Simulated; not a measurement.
Start from `CB(F)C[SiH3]` and change one element to get `[CH3][Al]([F])[CH2][SiH3]`.

PBE0-D4/def2-TZVP geometries, multiplicity 1. Each molecule was computed in one conformer, which needn't be the lowest.

| property | `CB(F)C[SiH3]` |
| --- | --- |
| LUMO energy (PBE0/def2-TZVPP) / eV | -0.24 |
| size of the dipole moment (ωB97M-V/def2-TZVPP) / D | 1.40 |
| HOMO energy (PBE0/def2-TZVPP) / eV | -8.64 |
| HOMO energy (B3LYP/def2-TZVPP) / eV | -8.43 |
| HOMO energy (ωB97M-V/def2-TZVPP) / eV | -10.92 |
| HOMO energy (PBE/def2-TZVPP) / eV | -7.20 |

Question: What does the change do to each property? (An estimate is asked.)

Answer: The calculation gave: 
```json
{"property": "LUMO energy (PBE0/def2-TZVPP) / eV", "`[CH3][Al]([F])[CH2][SiH3]`": "-0.55", "shift": "-0.31"}
{"property": "size of the dipole moment (ωB97M-V/def2-TZVPP) / D", "`[CH3][Al]([F])[CH2][SiH3]`": "1.86", "shift": "0.46"}
{"property": "HOMO energy (PBE0/def2-TZVPP) / eV", "`[CH3][Al]([F])[CH2][SiH3]`": "-7.98", "shift": "0.66"}
{"property": "HOMO energy (B3LYP/def2-TZVPP) / eV", "`[CH3][Al]([F])[CH2][SiH3]`": "-7.76", "shift": "0.67"}
{"property": "HOMO energy (ωB97M-V/def2-TZVPP) / eV", "`[CH3][Al]([F])[CH2][SiH3]`": "-10.16", "shift": "0.76"}
{"property": "HOMO energy (PBE/def2-TZVPP) / eV", "`[CH3][Al]([F])[CH2][SiH3]`": "-6.72", "shift": "0.48"}
```

With PBE0 the HOMO rises by 0.66 eV and the LUMO falls by 0.31 eV, so the gap narrows by about 0.97 eV. PBE moves the HOMO by 0.48 eV and ωB97M-V by 0.76 eV. Dipoles are sizes alone; their direction can turn.

Positive LUMOs are unbound, so they and the gaps depend on the basis.

B3LYP here is the variant with VWN-RPA as its local correlation; programs differ in this.

Wall times of runs on species here (13 atoms): B97M-V/def2-TZVPP single point, 3.9 s; PBE0-D4/def2-TZVPP single point (2 runs), 1.7 to 6.5 s each; wB97M-V/def2-TZVPP single point (2 runs), 6 to 24 s each; PBE0-D4/def2-TZVP vibrational analysis, 99 s; PBE0-D4/def2-TZVP relaxation (2 runs), 54 s to 5.7 min each. They ran on 4 threads of Arm Neoverse N1 or Intel Xeon 6975P-C. The hosts were shared, and the program was a development build.
